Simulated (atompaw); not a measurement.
## C (Z = 6) PAW (atompaw): all-electron and pseudo phase curves

| Property | Result |
| --- | --- |
| Element | C |
| Generator | atompaw 4.2.0.5 |
| Type | PAW |
| Functional | LDA (PW92) |
| Relativity | scalar-relativistic |
| Frozen core | [He] |
| Valence charge | 4 |
| Reference configuration | 2s2 2p1.75 (charge +0.25) |
| Partial waves | 2s (bound); 2s channel at -0.6 Ry; 2p (bound); 2p channel at 0.05 Ry |
| Local potential | troulliermartins scheme with l = 2 at 0 Ry, radius 2.10 bohr |
| Core correction | smooth core density matched at 2.40 bohr |
| Augmentation charge | sinc compensation charge, radius 2.40 bohr; PAW radius 3.00 bohr; waves and projectors: bloechl |

The phase is arctan(r·u′/u) with u = r·R(r), unwrapped; energies in Ry, scanned from -3 to 5 Ry. A pole is an energy at which the radial function vanishes at the test radius. The pseudo phase is shifted by a multiple of π to meet the all-electron one at the reference energy, and phase errors are pseudo minus all-electron; the curves can meet again beyond the range given. Levels narrower than the energy grid can be missing from the lists of poles.

| channel | radius (bohr) | reference energy (Ry) | poles, all-electron | poles, pseudo | unbroken range about the reference energy with phases within 0.05 rad | phase error 1 Ry above the reference energy (rad) |
| --- | --- | --- | --- | --- | --- | --- |
| s | 3.00 | -1.20 | -1.05, 2.98 | -1.05, 2.72 | below 3.3 | -0.000 |
| p | 3.00 | -0.59 | -0.39, 3.00 | -0.39, 3.16 | below 4.2 | +0.000 |

Phases in the s channel:

```tsv
E (Ry)	all-electron	pseudo
-3.00	1.352	1.352
-2.76	1.339	1.339
-2.52	1.321	1.321
-2.28	1.299	1.299
-2.04	1.266	1.266
-1.80	1.209	1.209
-1.56	1.073	1.073
-1.32	0.049	0.048
-1.08	-1.533	-1.533
-0.84	-1.718	-1.718
-0.60	-1.803	-1.803
-0.36	-1.873	-1.873
-0.12	-1.953	-1.954
0.12	-2.064	-2.066
0.36	-2.248	-2.252
0.60	-2.599	-2.615
0.84	-3.242	-3.284
1.08	-3.877	-3.920
1.32	-4.220	-4.252
1.56	-4.396	-4.423
1.80	-4.500	-4.524
2.04	-4.568	-4.592
2.28	-4.618	-4.642
2.52	-4.656	-4.683
2.76	-4.687	-4.718
3.00	-4.714	-4.752
3.24	-4.739	-4.785
3.48	-4.763	-4.823
3.72	-4.787	-4.869
3.96	-4.812	-4.933
4.20	-4.840	-5.037
4.44	-4.873	-5.253
4.68	-4.914	-5.870
4.92	-4.971	-6.953
```

Run time: the atompaw run behind this took 0.37 s (wall time) on one thread (processor not recorded).
